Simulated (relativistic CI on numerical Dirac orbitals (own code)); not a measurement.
Electric-dipole transitions in Rg⁸²⁺

Method of calculation: Dirac-Coulomb-Breit CI, orbitals from a KLI potential per configuration, QED by a radiative potential, unscaled Slater integrals (own radial code, finite nucleus).

CI space (outside the closed core [Ar]): 3d¹⁰4s, 3d¹⁰4p, 3d¹⁰4d, 3d¹⁰4f, 3d¹⁰5s, 3d¹⁰5p, 3d¹⁰5d, 3d⁹4s², 3d¹⁰5f, 3d¹⁰5g, 3d⁹4p², 3d⁸4s4p², 3d⁹4p4d, 3d¹⁰6s, 3d⁹4s4p, 3d⁸4s4d², 3d¹⁰6p, 3d⁹4p4f, 3d¹⁰6d, 3d⁹4d², 3d¹⁰6f, 3d⁸4s4f², 3d⁹4s4d, 3d⁹4d4f, 3d¹⁰7s, 3d⁹4f², 3d⁹4s4f, 3d¹⁰8s, 3d⁸4s²4p, 3d⁸4s²4d, 3d⁹4s5s, 3d⁸4s²4f, 3d⁹4s5p, 3d⁸4s4p4d, 3d⁹4s5d, 3d⁸4s4p4f. Levels of other configurations are missing.

| λ vac (Å) | Lower | Upper | A (s⁻¹) | gf | Branching (%) |
| --- | --- | --- | --- | --- | --- |
| 1.9920 | 3d¹⁰4s ²S1/2 [1] | 3d⁹4s4f ²P°3/2 [194] | 2.17e+15 | 5.17e+00 | 99.9 |
| 1.9920 | 3d¹⁰4p ²P°1/2 [2] | 3d⁹4p4f ²P1/2 [225] | 2.37e+15 | 2.82e+00 | 99.9 |
| 1.9922 | 3d¹⁰4s ²S1/2 [1] | 3d⁹4s4f ²P°1/2 [193] | 2.34e+15 | 2.79e+00 | 99.9 |
| 1.9941 | 3d¹⁰4p ²P°1/2 [2] | 3d⁹4p4f ²D3/2 [219] | 2.38e+15 | 5.68e+00 | 98.0 |
| 2.1231 | 3d¹⁰4p ²P°3/2 [3] | 3d⁹4p4f ²S1/2 [340] | 2.04e+15 | 2.75e+00 | 98.8 |
| 2.1238 | 3d¹⁰4s ²S1/2 [1] | 3d⁹4s4f ²P°1/2 [134] | 1.98e+15 | 2.68e+00 | 99.9 |
| 2.1249 | 3d¹⁰4p ²P°3/2 [3] | 3d⁹4p4f ²D5/2 [339] | 2.04e+15 | 8.27e+00 | 97.8 |
| 2.1249 | 3d¹⁰4s ²S1/2 [1] | 3d⁹4s4f ²P°3/2 [133] | 2.04e+15 | 5.52e+00 | 100.0 |
| 2.1252 | 3d¹⁰4p ²P°3/2 [3] | 3d⁹4p4f ²P3/2 [338] | 1.94e+15 | 5.27e+00 | 98.8 |
| 2.1262 | 3d¹⁰4p ²P°1/2 [2] | 3d⁹4p4f ²D3/2 [172] | 2.06e+15 | 5.60e+00 | 99.9 |
| 2.1266 | 3d¹⁰4p ²P°1/2 [2] | 3d⁹4p4f ²P1/2 [171] | 2.08e+15 | 2.82e+00 | 99.9 |
| 4.6568 | 3d¹⁰4d ²D3/2 [4] | 3d¹⁰5f ²F°5/2 [18] | 1.16e+14 | 2.26e+00 | 92.0 |
| 4.9130 | 3d¹⁰4d ²D5/2 [5] | 3d¹⁰5f ²F°7/2 [19] | 1.26e+14 | 3.63e+00 | 99.3 |
| 5.3688 | 3d¹⁰4f ²F°5/2 [6] | 3d¹⁰5g ²G7/2 [20] | 2.12e+14 | 7.33e+00 | 96.2 |
| 5.4641 | 3d¹⁰4f ²F°7/2 [7] | 3d¹⁰5g ²G9/2 [21] | 2.15e+14 | 9.63e+00 | 99.7 |
| 9.2184 | 3d¹⁰5d ²D5/2 [13] | 3d¹⁰6f ²F°7/2 [59] | 3.12e+13 | 3.18e+00 | 29.7 |
| 10.125 | 3d⁹4p² ²D5/2 [22] | 3d⁹4p4d ²D°5/2 [84] | 3.78e+13 | 3.48e+00 | 99.2 |
| 10.136 | 3d⁹4s4p ²F°5/2 [16] | 3d⁹4s4d ²F7/2 [57] | 2.20e+13 | 2.71e+00 | 58.2 |
| 10.169 | 3d⁹4p² ²D5/2 [22] | 3d⁹4p4d ²F°7/2 [83] | 3.68e+13 | 4.57e+00 | 99.3 |
| 10.173 | 3d⁹4s4p ²F°5/2 [25] | 3d⁹4s4d ²G7/2 [114] | 3.76e+13 | 4.67e+00 | 99.5 |
| 10.184 | 3d⁹4s4p ²F°7/2 [15] | 3d⁹4s4d ²G9/2 [54] | 3.76e+13 | 5.85e+00 | 99.8 |
| 10.234 | 3d¹⁰4p ²P°1/2 [2] | 3d¹⁰4d ²D3/2 [4] | 2.70e+13 | 1.69e+00 | 99.7 |
| 10.768 | 3d⁹4s² ²D5/2 [11] | 3d⁹4s4p ²D°5/2 [38] | 3.20e+13 | 3.33e+00 | 99.8 |
| 10.801 | 3d⁹4s² ²D5/2 [11] | 3d⁹4s4p ²P°3/2 [37] | 3.25e+13 | 2.28e+00 | 40.7 |
| 10.819 | 3d⁹4s² ²D5/2 [11] | 3d⁹4s4p ²F°7/2 [36] | 3.22e+13 | 4.52e+00 | 99.8 |
| 10.892 | 3d⁹4s4d ²G9/2 [54] | 3d⁹4p4d ²H°11/2 [215] | 3.45e+13 | 7.36e+00 | 66.6 |
| 10.908 | 3d¹⁰4s ²S1/2 [1] | 3d¹⁰4p ²P°3/2 [3] | 2.35e+13 | 1.68e+00 | 100.0 |
| 21.347 | 3d¹⁰5p ²P°1/2 [9] | 3d¹⁰5d ²D3/2 [12] | 8.63e+12 | 2.36e+00 | 19.0 |
| 22.792 | 3d¹⁰5s ²S1/2 [8] | 3d¹⁰5p ²P°3/2 [10] | 7.10e+12 | 2.21e+00 | 19.5 |
| 27.514 | 3d¹⁰4p ²P°3/2 [3] | 3d¹⁰4d ²D5/2 [5] | 1.97e+12 | 1.34e+00 | 98.9 |

Terms are leading LS components. Brackets give the number of a level in order of energy, since labels repeat. The list gives strong lines, with weight on those to low levels, without lines whose two gauges differ by over a factor of 2.5, among the lowest 400 of 4281 levels, so that lines to higher ones, which can be the strongest, are missing. Levels whose partners in the same complex of configurations lie outside the list can be far off, and so can their lines. Rates are taken at the computed energies, electric ones in the length gauge.

At this charge energies of transitions that change n are usually good to better than 1 %, and those within a shell (Δn = 0) to a few per cent.

LS names give the leading component of a level, which can be under half, so a name can repeat, a term be missing and a line seem to break the LS rules.

Timing: the run behind this took 5.8 s of wall time on one thread (processor not recorded).
